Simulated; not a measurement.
The numbers below are computed, except where a source is named.
Species: Sn4+. Configuration: [Kr] 4d10.

Code: a radial shooting solver on a logarithmic mesh with Libxc functionals. Model: Dirac Kohn-Sham, PW91, spin-unpolarised, spherical densities, point nucleus.

Energy parts (hartree):
| part | energy |
|---|---|
| total | -6176.48221 |
| kinetic | 6503.85963 |
| electron-nucleus | -14920.16054 |
| Hartree | 2404.85966 |
| exchange-correlation | -165.04097 |

Orbitals (lengths in bohr, moments of r in powers of bohr; r(90%) holds 90 % of the orbital's charge):
orbital	occ.	eigenvalue (hartree)	r(90%)
1s1/2	2	-1067.274	0.0522
2s1/2	2	-162.4077	0.194
2p1/2	2	-151.8179	0.173
2p3/2	4	-143.3380	0.181
3s1/2	2	-32.60676	0.499
3p1/2	2	-28.30391	0.497
3p3/2	4	-26.75544	0.512
3d3/2	4	-19.14681	0.493
3d5/2	6	-18.82718	0.498
4s1/2	2	-6.47939	1.18
4p1/2	2	-5.04703	1.27
4p3/2	4	-4.76729	1.31
4d3/2	4	-2.51393	1.63
4d5/2	6	-2.47420	1.65
5s1/2	0	-1.71024	2.91
5p1/2	0	-1.36937	3.27
5p3/2	0	-1.33138	3.35

The highest occupied level is 4d5/2 at -67.326 eV. The density falls to 0.001 e/bohr^3 at r = 2.78 bohr. Summed over all electrons, <r^2> = 22.65 bohr^2, which gives a Langevin (diamagnetic) susceptibility term of -17.9 x 10^-6 cm^3/mol. For comparison, the ionisation energy in NIST's Atomic Spectra Database is 77.03 eV (measured). In exact Kohn-Sham theory the highest level is minus the ionisation energy, but local and semilocal functionals leave it too shallow, through self-interaction and a potential that decays too fast; potentials with the right tail come closer.

Timing: the calculation behind this took 0.18 s (wall time) on one thread (processor not recorded).
